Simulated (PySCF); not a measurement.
## Identify the compound

Molecular formula: C$_{6}$H$_{7}$NSi$_{2}$. Simulated spectra:

1H NMR (300 MHz, computed): δ 5.27 (m, 1H), 5.05 (m, 1H), 4.91 (m, 1H), 2.07 (d, 1H), 1.40 (s, 1H), -0.20 (br s, 2H).

13C{1H} NMR (computed): δ 105.7 (CH), 101.2 (C), 84.3 (C), 81.3 (C), 74.6 (CH), 74.4 (C).

Theory: GFN2-xTB geometry, shieldings: GIAO PBE0/pcSseg-1, in PySCF 2.14 (gas phase, one computed conformer, averaged over atoms made equivalent by symmetry, fast rotation or ring inversion, relativity neglected).

Shifts are taken against calculated references (same method and geometry level): 1H, 13C against TMS.

What is the structure?

## Answers


- Rings plus π bonds: 6 (no ring in the answer).
- 6 carbon signals for 6 carbons: no two carbons are equivalent.
- Carbon types of the structure: 4 × C, 2 × CH, leaving 5 H on heteroatoms.
- δC 105.7, 74.6: terminal alkyne carbon.
- δC 101.2, 84.3, 81.3, 74.4: alkyne carbon; sp carbons lie upfield of alkene carbons because the cylindrical π system leaves one tensor component strongly shielded.
- δH 5.27, 5.05: hydrogen on a silicon bonded to N, Si.
- δH 4.91: hydrogen on a silicon bonded to 2 C, Si.
- δH 2.07, 1.40: hydrogen on a terminal alkyne carbon; it lies on the axis of the triple bond, in its shielding cone.
- δH -0.20: hydrogen on a nitrogen bonded to Si; exchangeable, gas-phase position.

These data were computed for SMILES [Si@H](C#CC#C)(C#C)[SiH2]N.

The shifts were computed for this structure.

The OH or NH signal is concentration- and solvent-dependent in practice; the value given is the gas-phase one. Shifts are as computed. Against solution values, carbons near 30 ppm lie about +3 ppm off and those near 130 ppm about +5 ppm. Of 1309 compounds with measured shifts, 239 miss one by over three times the rms of a fit or turn the order of signals round; such compounds aren't used in these exercises. No couplings were computed; multiplicities are counted from neighbouring protons, with m where these are inequivalent, close in shift, in a saturated or five-membered ring or joined by F or P, and br s for small geminal =CH2 splittings.

The PBE0/pcSseg-1 NMR shielding run behind this (16 atoms in its input) needed 63 s of wall time on one thread of Arm Neoverse N1, with a peak memory of 0.9 GiB. The host was shared, so the time is rough.
